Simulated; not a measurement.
A nudged elastic band was laid between two geometries of CH$_{4}$Cl$_{2}$Sn (8 atoms, charge 0, multiplicity 1).

These are results of RKS PBE0/def2-SVP, not measurements.

| Quantity | Value |
| --- | --- |
| movable images | 7 |
| climbing image | yes |
| spring | 5.0 eV/Å² |
| optimiser | quadratic models (default) |
| start path | through a guess of the saddle point |
| force threshold | 0.05 eV/Å |
| iteration limit | 60 |
| end points | relaxed |

First end point:

```xyz
8
Properties=species:S:1:pos:R:3
Sn 0.093 -0.079 0.310
H 0.002 0.120 2.003
Cl 2.377 -0.164 -0.245
Cl -0.759 1.888 -0.657
C -0.877 -1.727 -0.632
H -1.435 -2.311 0.112
H -1.564 -1.332 -1.391
H -0.114 -2.356 -1.110
```

Last end point:

```xyz
8
Properties=species:S:1:pos:R:3
Sn -1.070 -0.253 1.000
H 1.385 0.669 0.221
Cl 1.865 -0.292 1.010
Cl -0.331 1.602 -0.504
C -1.025 -1.733 -0.621
H -0.921 -2.753 -0.220
H -1.977 -1.674 -1.175
H -0.204 -1.525 -1.322
```

(1) Which bonds break or form, and what moves?

(2) What energy profile does the band end with?

(3) What is the geometry of the highest image?

Answers

(1) Bonds broken: Sn1–H2, Sn1–Cl3. Bonds formed: H2–Cl3.

(2) The forces met the threshold. The highest image is number 3 of 0 to 8, 177.3 kJ/mol above the first end and 105.0 kJ/mol above the last; the last end lies 72.4 kJ/mol above the first. Neighbouring images differ by up to 1.5 eV, so the band resolves the path poorly. A vibrational analysis at the climbing image gives one clearly imaginary mode, 981i cm⁻¹: a first-order saddle point. The orbitals stay closed-shell, which can raise the energy where a bond breaks towards radicals; this wasn't checked here.

```json
{"image": "0", "path coordinate (Å)": "0.00", "energy (kJ/mol)": "0.0", "Sn1–H2 (Å)": "1.71", "Sn1–Cl3 (Å)": "2.35", "H2–Cl3 (Å)": "3.28"}
{"image": "1", "path coordinate (Å)": "0.91", "energy (kJ/mol)": "-0.1", "Sn1–H2 (Å)": "1.71", "Sn1–Cl3 (Å)": "2.35", "H2–Cl3 (Å)": "3.28"}
{"image": "2", "path coordinate (Å)": "1.83", "energy (kJ/mol)": "31.0", "Sn1–H2 (Å)": "1.69", "Sn1–Cl3 (Å)": "2.37", "H2–Cl3 (Å)": "2.76"}
{"image": "3", "path coordinate (Å)": "2.74", "energy (kJ/mol)": "177.3", "Sn1–H2 (Å)": "1.79", "Sn1–Cl3 (Å)": "2.65", "H2–Cl3 (Å)": "1.76"}
{"image": "4", "path coordinate (Å)": "3.53", "energy (kJ/mol)": "105.2", "Sn1–H2 (Å)": "2.61", "Sn1–Cl3 (Å)": "3.04", "H2–Cl3 (Å)": "1.30"}
{"image": "5", "path coordinate (Å)": "4.31", "energy (kJ/mol)": "93.2", "Sn1–H2 (Å)": "3.38", "Sn1–Cl3 (Å)": "3.06", "H2–Cl3 (Å)": "1.29"}
{"image": "6", "path coordinate (Å)": "5.09", "energy (kJ/mol)": "90.3", "Sn1–H2 (Å)": "3.36", "Sn1–Cl3 (Å)": "3.08", "H2–Cl3 (Å)": "1.29"}
{"image": "7", "path coordinate (Å)": "5.88", "energy (kJ/mol)": "78.7", "Sn1–H2 (Å)": "3.03", "Sn1–Cl3 (Å)": "3.05", "H2–Cl3 (Å)": "1.30"}
{"image": "8", "path coordinate (Å)": "6.66", "energy (kJ/mol)": "72.4", "Sn1–H2 (Å)": "2.74", "Sn1–Cl3 (Å)": "2.94", "H2–Cl3 (Å)": "1.33"}
```

(3) 
```xyz
8
Properties=species:S:1:pos:R:3:forces:R:3
Sn -0.414 0.050 0.425 0.00 0.00 0.00
H 0.839 0.263 1.687 0.00 0.00 0.00
Cl 2.185 -0.374 0.743 0.00 0.00 0.00
Cl -0.557 1.760 -1.211 0.00 0.00 0.00
C -1.012 -1.702 -0.672 0.00 0.00 0.00
H -0.788 -2.599 -0.080 0.00 0.00 0.00
H -2.088 -1.645 -0.888 0.00 0.00 0.00
H -0.444 -1.711 -1.613 0.00 0.00 0.00
```

Run time: 7.3 min on 2 threads of Arm Neoverse V1, on a shared host, peak memory 0.22 GiB.
